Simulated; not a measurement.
Reaction (ligand exchange at a B–N bond): `BNC(C)C` + `C[SiH2]O` → `BO[SiH2]C` + `CC(C)N`

Program: an electronic-structure code. Geometries: PBE0-D4/def2-TZVP. ΔE: electronic, gas phase. CCSD(T)/CBS adds triple-zeta CCSD(T) − MP2 to the extrapolated MP2 energy (def2 sets, frozen cores). This one scheme is used for every species. DFT in def2-TZVPP. Each species was taken in one conformer, which may not be the lowest.

(1) Is it downhill or uphill in electronic energy at CCSD(T)/CBS, and by how much? (Best estimate.)

(2) What do these levels give: CAM-B3LYP, LC-ωPBE, SCS-MP2/def2-TZVPP, CCSD(T)/def2-TZVPP, SCS-MP2/def2-QZVPP, CCSD/CBS(def2)? (Estimate.)

Largest T1 diagnostic among the species: 0.012.

Results:

(1) The calculation gave: Uphill: ΔE = +14.3 kJ/mol.

(2) Computed: CAM-B3LYP 12.9, LC-ωPBE 16.4, SCS-MP2/def2-TZVPP 12.4, CCSD(T)/def2-TZVPP 14.3, SCS-MP2/def2-QZVPP 12.1, CCSD/CBS(def2) 12.0 kJ/mol.

In def2-TZVPP, CCSD(T) changes the Hartree–Fock value by +15.9 kJ/mol (the triples alone add +2.3 kJ/mol) and MP2 changes it by +17.5 kJ/mol. From PBE to PBE0 (25 % exact exchange), in def2-TZVPP and without D4, ΔE moves by −3.1 kJ/mol.

Wall-clock times of runs on species here (9 to 15 atoms): LC-wPBE/def2-TZVPP single point (4 runs), 1.3 to 3.3 s each; PBE0-D4/def2-TZVP vibrational analysis (4 runs), 63 s to 2.9 min each. They ran on 2 to 4 threads of AMD EPYC 9R45 or Arm Neoverse V2 (where recorded). Some hosts were shared with other jobs. The program was a development build.
